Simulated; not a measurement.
The tantalum ion Ta2+, 71 electrons, occupied as [Xe] 4f14 5d3.

All-electron calculation, scalar-relativistic Kohn-Sham, r2SCAN, spin-polarised, spherical densities, finite nucleus; open shells are filled with parallel spins first (spin-orbit coupling, left out, can overturn this in heavy ions); meta-GGA in the generalised Kohn-Sham scheme; Fermi nuclear charge, rms radius 5.3507 fm. Program: a radial shooting solver on a logarithmic mesh with Libxc functionals.

Energy parts (eV):
| part | energy |
|---|---|
| total | -424583.91 |
| kinetic | 466375.76 |
| electron-nucleus | -1047426.17 |
| Hartree | 165047.26 |
| exchange-correlation | -8580.76 |

Orbitals (lengths in bohr, moments of r in powers of bohr; r(90%) holds 90 % of the orbital's charge):
| orbital | occ. | eigenvalue (eV) | <1/r> | r(90%) |
|---|---|---|---|---|
| 1s down | 1 | -67452.89 | 85.40 | 0.0340 |
| 1s up | 1 | -67452.87 | 85.40 | 0.0340 |
| 2s up | 1 | -11627.43 | 19.97 | 0.122 |
| 2s down | 1 | -11627.25 | 19.97 | 0.122 |
| 2p up | 3 | -10189.40 | 18.15 | 0.115 |
| 2p down | 3 | -10189.26 | 18.15 | 0.115 |
| 3s down | 1 | -2685.110 | 7.404 | 0.300 |
| 3s up | 1 | -2685.095 | 7.404 | 0.300 |
| 3p down | 3 | -2255.323 | 6.844 | 0.306 |
| 3p up | 3 | -2255.322 | 6.845 | 0.306 |
| 3d up | 5 | -1752.909 | 6.462 | 0.288 |
| 3d down | 5 | -1752.828 | 6.462 | 0.288 |
| 4s up | 1 | -565.1717 | 3.130 | 0.658 |
| 4s down | 1 | -565.0730 | 3.129 | 0.659 |
| 4p up | 3 | -423.5611 | 2.849 | 0.708 |
| 4p down | 3 | -423.4819 | 2.849 | 0.708 |
| 4d up | 5 | -241.3440 | 2.530 | 0.784 |
| 4d down | 5 | -241.2416 | 2.530 | 0.784 |
| 5s up | 1 | -90.7211 | 1.200 | 1.60 |
| 5s down | 1 | -89.3779 | 1.212 | 1.58 |
| 5p up | 3 | -56.8474 | 1.006 | 1.90 |
| 5p down | 3 | -54.8272 | 1.022 | 1.87 |
| 4f up | 7 | -40.4205 | 1.998 | 1.08 |
| 4f down | 7 | -40.0937 | 2.009 | 1.06 |
| 5d up | 3 | -19.2009 | 0.6582 | 3.02 |
| 5d down | 0 | -15.9561 | 0.6686 | 3.06 |

The highest occupied level is 5d up at -19.201 eV. Summed over all electrons, <r^2> = 40.84 bohr^2, which gives a Langevin (diamagnetic) susceptibility term of -32.3 x 10^-6 cm^3/mol.

Run time: the calculation behind this took 0.27 s (wall time) on one thread (processor not recorded).
